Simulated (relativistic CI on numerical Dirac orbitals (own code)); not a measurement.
## Radial parameters of Fr35+

These numbers are calculated, not measured: Dirac-Coulomb-Breit CI, orbitals from a KLI potential per configuration, model QED (radiative potential, 1s self-energy scaled to tabulated hydrogen-like ionisation energies), unscaled Slater integrals (own radial code, finite nucleus).

Slater integrals F^k, G^k are unscaled and averaged over j, outside the closed core [Ar] 3d10 4p6 4d10; ζ comes from projecting the Hamiltonian with its Breit term on Σ l·s of the shell.

- 4s²4f⁶: F^2(4f,4f) = 306070, F^4(4f,4f) = 199750, F^6(4f,4f) = 146160, ζ(4f) = 21846 cm⁻¹; <r>(4f) = 0.3436, <r^2>(4f) = 0.135 (bohr units).
- 4s²4f⁵5s: F^2(4f,4f) = 308610, F^4(4f,4f) = 201520, F^6(4f,4f) = 147480, ζ(4f) = 22262, G^3(4f,5s) = 41091 cm⁻¹; <r>(4f) = 0.3412, <r^2>(4f) = 0.1331, <r>(5s) = 0.6173, <r^2>(5s) = 0.4251 (bohr units).
- 4s²4f⁵5p: F^2(4f,4f) = 308780, F^4(4f,4f) = 201640, F^6(4f,4f) = 147580, ζ(4f) = 22307, F^2(4f,5p) = 124660, G^2(4f,5p) = 36210, G^4(4f,5p) = 34865, ζ(5p) = 356360 cm⁻¹; <r>(4f) = 0.3411, <r^2>(4f) = 0.133, <r>(5p) = 0.6532, <r^2>(5p) = 0.4778 (bohr units).

Averages of the first 5 configurations, taken without configuration mixing, which lowers the lowest level and can move excited configurations by several eV; other configurations of the list can lie among them:

```
Configuration  Parity  States  Average energy above the lowest level (eV)
       4s²4f⁶    even    3003                                        45.6
     4s²4f⁵5s     odd    4004                                       286.5
     4s²4f⁵5p    even   12012                                       394.2
        4s4f⁷     odd    6864                                       951.9
     4s²4f⁵6s     odd    4004                                       740.5
```

Run time: the run behind this took 1.1 s on one thread (processor not recorded).
